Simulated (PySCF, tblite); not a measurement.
Isomers of C6H10O2SSi. All values are computed: GFN2-xTB (tblite) harmonic vibrations without scaling, gas phase. The method is semi-empirical: single wavenumbers can be off by several per cent or more. Modes of hydrogen on silicon can be 10 to 20 % off. One conformer each.

Electronic energies: PBE0/pcSseg-1 single points on the GFN2-xTB geometries (PySCF, gas phase).

```json
{"SMILES": "CS/C=C\\[C@H]1OC[SiH2]C1=O", "electronic energy, lowest = 0 (kJ/mol)": "315.1"}
{"SMILES": "C=C([SiH2]OC(C)=S)C(C)=O", "electronic energy, lowest = 0 (kJ/mol)": "123.8"}
{"SMILES": "CO[SiH](OC)c1cccs1", "electronic energy, lowest = 0 (kJ/mol)": "0.0"}
{"SMILES": "CC(=O)/C=C/[Si@H]1OCCS1", "electronic energy, lowest = 0 (kJ/mol)": "20.2"}
{"SMILES": "CSC1=CC(=O)[C@]1(C)O[SiH3]", "electronic energy, lowest = 0 (kJ/mol)": "206.2"}
```

Q: How do GFN2-xTB zero-point energies change the relative energies?

A: 
```
                    SMILES  ZPE (kJ/mol)  of it from modes above 1550 cm⁻¹  electronic (kJ/mol)  with ZPE, lowest = 0 (kJ/mol)  lowest mode (cm⁻¹)  rings
        CO[SiH](OC)c1cccs1         385.7                             176.7                  0.0                            0.0                  21      1
   CC(=O)/C=C/[Si@H]1OCCS1         388.8                             196.3                 20.2                           23.2                  20      1
  C=C([SiH2]OC(C)=S)C(C)=O         374.1                             193.9                123.8                          112.1                  22      0
CSC1=CC(=O)[C@]1(C)O[SiH3]         370.4                             180.2                206.2                          190.9                  41      1
 CS/C=C\[C@H]1OC[SiH2]C1=O         374.9                             191.9                315.1                          304.2                  25      1
```

The zero-point energies span 18.4 kJ/mol, from `CSC1=CC(=O)[C@]1(C)O[SiH3]` to `CC(=O)/C=C/[Si@H]1OCCS1`. The order is unchanged.

Q: And how do the electronic energies of GFN2-xTB itself compare?

A: `CO[SiH](OC)c1cccs1` 0.0; `CC(=O)/C=C/[Si@H]1OCCS1` 87.6; `C=C([SiH2]OC(C)=S)C(C)=O` 143.9; `CSC1=CC(=O)[C@]1(C)O[SiH3]` 148.1; `CS/C=C\[C@H]1OC[SiH2]C1=O` 348.0 kJ/mol, lowest = 0. Against the energies above, taken from the same isomer `CO[SiH](OC)c1cccs1`, the largest difference is 67.4 kJ/mol.

Wall-clock times with 20 atoms in the input: PBE0/pcSseg-1 NMR shielding in PySCF (5 runs), 62 s to 1.9 min each. They ran on one thread of Arm Neoverse N1 or Arm Neoverse V1. The times give a sense of scale. The hosts were shared with other jobs.
